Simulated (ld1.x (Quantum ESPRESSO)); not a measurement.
**calcium: ultrasoft pseudisation with PBE, non-relativistic reference atom.**

```json
{"Element": "Ca (Z = 20)", "Generator": "ld1.x (Quantum ESPRESSO) 7.5", "Type": "ultrasoft", "Functional": "PBE", "Relativity": "non-relativistic", "Frozen core": "[Ne]", "Valence charge": "10", "Reference configuration": "3s2 3p6 3d0 4s2 4p0", "Partial waves": "3s (bound): rcut 1.55, rcutus 1.90 bohr; 4s (bound): rcut 1.55, rcutus 1.90 bohr; 3p (bound): rcut 1.75, rcutus 2.00 bohr; 4p (bound, empty): rcut 1.75, rcutus 2.00 bohr; 3d (bound, empty): rcut 2.30, rcutus 2.60 bohr; 3d channel at 0.35 Ry: rcut 2.30, rcutus 2.60 bohr; 4f channel at 0.05 Ry: rcut 1.60, rcutus 2.10 bohr; 4f channel at 0.45 Ry: rcut 1.60, rcutus 2.10 bohr", "Local potential": "all-electron potential smoothed inside 1.50 bohr (lloc = -1)", "Core correction": "a·sin(br)/r model core inside 1.05 bohr", "Augmentation charge": "built from norm-conserving waves at rcut, not smoothed further"}
```

All-electron outer shells of the reference configuration (PBE, non-relativistic, ld1.x):

| shell | level (eV) | outermost node (bohr) | outermost maximum (bohr) |
| --- | --- | --- | --- |
| 2p | -334.46 | – | 0.25 |
| 3s | -46.69 | 0.45 | 1.00 |
| 3p | -28.06 | 0.42 | 1.06 |
| 4s | -3.75 | 1.44 | 3.42 |
| 3d | -2.07 | – | 1.26 |
| 4p | -1.42 | 1.63 | 4.39 |

(1) Is the overlap operator S = 1 + Σ q|β⟩⟨β| positive definite (Bessel basis up to 400 Ry)?

Results:

(1) No: its lowest eigenvalue is -15.976, in the f channel, so the generalised eigenproblem breaks down once the basis is large enough.

Its largest configuration-test error is +606 meV (3s2 3p6 3d0 4s1 4p0). Test run stopped at test 2 of 7 (negative rho).

A Bessel basis up to 400 Ry misses an occupied level by 0.76 Ry, so cutoffs and ghosts were not judged. Its overlap operator is not positive definite in a basis up to 400 Ry (lowest eigenvalue p -0.88, f -15.98), so the file is unfit for use: the generalised eigenproblem breaks down once the basis is large enough, and its test numbers describe a broken file. The potential misses its own reference levels by up to 1.1 eV, so it is not fit for use.

The calculation behind this took 0.95 s on one thread (processor not recorded).
